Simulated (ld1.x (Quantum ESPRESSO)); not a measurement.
**B ultrasoft: all-electron and pseudo phase curves**

ld1.x (Quantum ESPRESSO) 7.5 input, shortened:

```
&input
   title='B', zed=5., rel=1, dft='BP', iswitch=3,
   config='[He] 2s2 2p0.75 3d-2'
 /
 &inputp
   pseudotype=3, tm=.true., lloc=-2, rcloc=1.25,
   nlcc=.true., rcore=1.55,
   which_augfun='PSQ', rmatch_augfun_nc=.true.
 /
6
2S  1  0   2.00   0.00  1.15  1.55  0.0
2S  1  0   0.00   1.35  1.15  1.55  0.0
2P  2  1   0.75   0.00  2.00  2.65  0.0
2P  2  1   0.00   4.20  2.00  2.65  0.0
3D  3  2  -2.00  -0.10  2.10  2.90  0.0
3D  3  2  -2.00   0.25  2.10  2.90  0.0
 &test
   configts(1)='2s2 2p0.75'
 /
```

The phase is arctan(r·u′/u) with u = r·R(r), unwrapped; energies in Ry, scanned from -3 to 5 Ry. A pole is an energy at which the radial function vanishes at the test radius. The pseudo phase is shifted by a multiple of π to meet the all-electron one at the reference energy, and phase errors are pseudo minus all-electron; the curves can meet again beyond the range given. Levels narrower than the energy grid can be missing from the lists of poles.

Question: For each channel, where are the poles, and over which energies does the pseudopotential scatter like the atom?

Answer:

```tsv
channel	radius (bohr)	reference energy (Ry)	poles, all-electron	poles, pseudo	unbroken range about the reference energy with phases within 0.05 rad	phase error 1 Ry above the reference energy (rad)
s	3.15	-0.87	-0.62, 3.20	-0.62, 3.19	the whole range	+0.000
p	3.15	-0.43	-0.13, 3.06	-0.13, 3.07	the whole range	+0.001
d	3.15	-0.10	1.93	-0.65, 1.90	-0.6 to 3.0	-0.003
```

The ghost test of this file was not conclusive. Its overlap operator is not positive definite in a basis up to 400 Ry (lowest eigenvalue d -17.73), so the file is unfit for use: the generalised eigenproblem breaks down once the basis is large enough, and its test numbers describe a broken file.

Phases in the s channel:

```
E (Ry)  all-electron  pseudo
 -3.00         1.363   1.363
 -2.76         1.351   1.351
 -2.52         1.336   1.336
 -2.28         1.317   1.317
 -2.04         1.291   1.291
 -1.80         1.254   1.254
 -1.56         1.192   1.192
 -1.32         1.058   1.058
 -1.08         0.496   0.496
 -0.84        -1.228  -1.228
 -0.60        -1.589  -1.589
 -0.36        -1.712  -1.712
 -0.12        -1.796  -1.796
  0.12        -1.879  -1.879
  0.36        -1.986  -1.986
  0.60        -2.158  -2.158
  0.84        -2.500  -2.500
  1.08        -3.195  -3.195
  1.32        -3.901  -3.901
  1.56        -4.250  -4.249
  1.80        -4.419  -4.419
  2.04        -4.516  -4.516
  2.28        -4.580  -4.580
  2.52        -4.626  -4.626
  2.76        -4.662  -4.662
  3.00        -4.691  -4.691
  3.24        -4.717  -4.717
  3.48        -4.741  -4.741
  3.72        -4.764  -4.764
  3.96        -4.787  -4.788
  4.20        -4.813  -4.813
  4.44        -4.842  -4.843
  4.68        -4.877  -4.879
  4.92        -4.924  -4.927
```

Timing: the calculation behind this took 1.6 s of wall time on one thread (processor not recorded).
